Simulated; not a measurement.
Q: These are the eigenvalues of the occupied orbitals of an atom or ion with whole-number occupations (hartree). Method: scalar-relativistic Kohn-Sham, SOGGA, spin-polarised, spherical densities, finite nucleus; Fermi nuclear charge, rms radius of each element as measured or else 0.836 A^(1/3) + 0.57 fm; computed with a radial shooting solver on a logarithmic mesh with Libxc functionals.

orbital  eigenvalue
1s up     -5669.898
1s down   -5669.886
2s up     -1126.837
2s down   -1126.830
2p up     -897.2337
2p down   -897.2280
3s up     -310.4607
3s down   -310.4547
3p up     -248.2788
3p down   -248.2729
3d up     -203.5402
3d down   -203.5344
4s up     -99.47018
4s down   -99.46176
4p up     -79.18195
4p down   -79.17260
4d up     -62.09931
4d down   -62.08918
4f up     -45.25400
4f down   -45.24417
5s up     -38.67397
5s down   -38.65516
5p up     -31.77315
5p down   -31.74791
5d up     -25.40138
5d down   -25.36428
6s up     -19.58024
7s up     -12.03094

Which element is it, and in what charge state? The configuration may be excited. Open shells, if any, are filled with parallel spins first.

A: Z = 103, lawrencium, charge +23: Lr23+ in [Xe] 4f14 5d10 6s1 7s1. The list shows which subshells hold electrons but not how many an open one holds; the 1s level, -5669.9 hartree, gives Z - s = 106.5 by -(Z - s)^2/2, which with screening and relativity narrows Z to a few neighbours, and the depths of the outer levels then fix element, charge and occupations together.

Run time: the run behind this took 0.33 s of wall time on one thread (processor not recorded).
